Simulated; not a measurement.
The radon ion Rn46+, configuration [Kr] 4d4.

All-electron calculation, Dirac Kohn-Sham, exchange-only PBE, spin-unpolarised, spherical densities, finite nucleus; open shells fill j = l - 1/2 first; Fermi nuclear charge, rms radius 5.6915 fm. Program: a radial shooting solver on a logarithmic mesh with Libxc functionals.

Energy parts (eV):
| part | energy |
|---|---|
| total | -603334.16 |
| kinetic | 722098.27 |
| electron-nucleus | -1444400.99 |
| Hartree | 127964.11 |
| exchange | -8995.55 |

Orbitals (lengths in bohr, moments of r in powers of bohr; r(max) is where P^2 peaks):
| orbital | occ. | eigenvalue (eV) | r(max) |
|---|---|---|---|
| 1s1/2 | 2 | -100595.4 | 0.009127 |
| 2s1/2 | 2 | -20134.60 | 0.05365 |
| 2p1/2 | 2 | -19468.21 | 0.03889 |
| 2p3/2 | 4 | -16716.43 | 0.04707 |
| 3s1/2 | 2 | -6565.748 | 0.1504 |
| 3p1/2 | 2 | -6267.933 | 0.1397 |
| 3p3/2 | 4 | -5629.985 | 0.1557 |
| 3d3/2 | 4 | -5152.741 | 0.1203 |
| 3d5/2 | 6 | -5018.311 | 0.1246 |
| 4s1/2 | 2 | -2976.091 | 0.3219 |
| 4p1/2 | 2 | -2844.420 | 0.3166 |
| 4p3/2 | 4 | -2641.359 | 0.3427 |
| 4d3/2 | 4 | -2434.414 | 0.3256 |
| 4d5/2 | 0 | -2392.036 | 0.3326 |

The highest occupied level is 4d3/2 at -2434.4 eV. The electron density at the nucleus is 3.762e+06 e/bohr^3. Summed over all electrons, <r^2> = 2.077 bohr^2, which gives a Langevin (diamagnetic) susceptibility term of -1.64 x 10^-6 cm^3/mol.

Run time: the calculation behind this took 0.09 s of wall time on one thread (processor not recorded).
